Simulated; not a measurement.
Results of a calculation; reference values are marked as such.
How relativity changes the ionisation of the radon ion Rn2+ ([Hg] 6p4) to Rn3+ ([Hg] 6p3). Spin-unpolarised spherical Kohn-Sham, PBE, point nucleus unless stated (finite: rms radius 5.6915 fm), a radial shooting solver on a logarithmic mesh with Libxc functionals. A level marked "c x" has the speed of light scaled by that factor and shares open shells by 2j + 1; other Dirac levels either fill j = l - 1/2 first or share by 2j + 1.

[
 {"level": "non-rel.", "E(Rn2+) (hartree)": "-21869.3998", "E(Rn3+) (hartree)": "-21868.3223", "IE (eV)": "29.320", "HOMO": "6p", "<r> HOMO (bohr)": "2.306"},
 {"level": "scalar-rel.", "E(Rn2+) (hartree)": "-23555.4166", "E(Rn3+) (hartree)": "-23554.3249", "IE (eV)": "29.706", "HOMO": "6p", "<r> HOMO (bohr)": "2.246"},
 {"level": "scalar-rel., finite nucleus", "E(Rn2+) (hartree)": "-23546.2030", "E(Rn3+) (hartree)": "-23545.1112", "IE (eV)": "29.710", "HOMO": "6p", "<r> HOMO (bohr)": "2.245"},
 {"level": "Dirac, 2j+1 shares", "E(Rn2+) (hartree)": "-23620.1443", "E(Rn3+) (hartree)": "-23619.0416", "IE (eV)": "30.005", "HOMO": "6p3/2", "<r> HOMO (bohr)": "2.318"},
 {"level": "Dirac, low j first", "E(Rn2+) (hartree)": "-23620.2512", "E(Rn3+) (hartree)": "-23619.2182", "IE (eV)": "28.110", "HOMO": "6p3/2", "<r> HOMO (bohr)": "2.327"},
 {"level": "Dirac, 2j+1 shares, finite nucleus", "E(Rn2+) (hartree)": "-23610.7890", "E(Rn3+) (hartree)": "-23609.6862", "IE (eV)": "30.009", "HOMO": "6p3/2", "<r> HOMO (bohr)": "2.318"},
 {"level": "Dirac, c x 3", "E(Rn2+) (hartree)": "-22029.2938", "E(Rn3+) (hartree)": "-22028.2143", "IE (eV)": "29.374", "HOMO": "6p3/2", "<r> HOMO (bohr)": "2.306"},
 {"level": "Dirac, c x 5", "E(Rn2+) (hartree)": "-21926.2093", "E(Rn3+) (hartree)": "-21925.1311", "IE (eV)": "29.339", "HOMO": "6p3/2", "<r> HOMO (bohr)": "2.306"},
 {"level": "Dirac, c x 100", "E(Rn2+) (hartree)": "-21869.5408", "E(Rn3+) (hartree)": "-21868.4633", "IE (eV)": "29.320", "HOMO": "6p3/2", "<r> HOMO (bohr)": "2.306"}
]

NIST Atomic Spectra Database: 29 eV (semi-empirical). The relativistic part of the total energy of Rn2+ is -1741 hartree (Dirac, 2j+1 shares, finite nucleus), 8 % of the non-relativistic value. Spin polarisation and multiplet splitting of open shells are left out at every level.

Beside tabulated values, note that relativity, absent from the non-relativistic runs, is large for the heavy elements, and spin-unpolarised runs miss the spin-polarisation part of the exchange energy of open shells, and scalar-relativistic runs lack spin-orbit coupling.

Run times: 18 timed runs behind this took 0.14 to 0.22 s of wall time each (median 0.2 s), on one thread (processor not recorded).
